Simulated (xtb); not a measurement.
xtb input:

```bash
xtb mol.xyz --gfn 1 --sp --chrg 0 --uhf 0
```
mol.xyz:
```
2

Sc    -0.00000000    -0.00000000    -1.49384101
Br     0.00000000     0.00000000     0.89630461
```

Q: Predict the final energy.

A: -4.90623 Eh (GFN1-xTB).
